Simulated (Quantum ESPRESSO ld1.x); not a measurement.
Pu, configuration [Rn] 5f6 7s1.5 6d0.5 (fractional occupations, a model configuration). Calculated with ld1.x of Quantum ESPRESSO 7.5: scalar-relativistic Kohn-Sham, LDA (Slater exchange, Perdew-Wang correlation), spin-polarised, spherical densities, point nucleus; open shells are filled with parallel spins first.

Normalised radial functions P(r) = r R(r), r in bohr:

```
   r/bohr * 6p up, o 6p down, + 6d down (the largest magnitude, 0.875, reaches the edge; | marks zero, & curves that meet)
 0.002345                             &
 0.003256                             &
  0.00452                             +&
 0.006274                             +&
  0.00871                             + &
  0.01209                             +  &
  0.01678                             +   &
   0.0233                             +    &
  0.03234                             |+   &
   0.0449                             | +&
  0.06233                            &| +
  0.08653                       &     |  +
   0.1201                       &     | +
   0.1667                            +&
   0.2315                          +  |        &
   0.3213                          +  |     &
   0.4461                     &       | +
   0.6242               &             |     +
   0.8665                             |&  +
    1.203                         +   |                    o*
     1.67                  +          |                          &
    2.318              +              |                 &
    3.218               +             |      *o
    4.467                 +           | &
    6.201                    +        &
    8.608                        +    &
    11.95                           + &
    16.59                            +&
```

6p up: eigenvalue -22.958 eV, 4 radial nodes at r = 0.0578, 0.164, 0.377, 0.852 bohr, <r> = 1.77 bohr, 90 % of the charge inside 2.58 bohr. 6p down: eigenvalue -20.537 eV, 4 radial nodes at r = 0.0578, 0.164, 0.377, 0.851 bohr, <r> = 1.80 bohr, 90 % of the charge inside 2.63 bohr. 6d down (empty): eigenvalue -0.643 eV, 3 radial nodes at r = 0.150, 0.400, 1.03 bohr, <r> = 4.38 bohr, 90 % of the charge inside 7.50 bohr.

The run behind this took 1.4 s (wall time) on one thread of Intel Xeon at 2.6 GHz. The host was shared with other jobs.
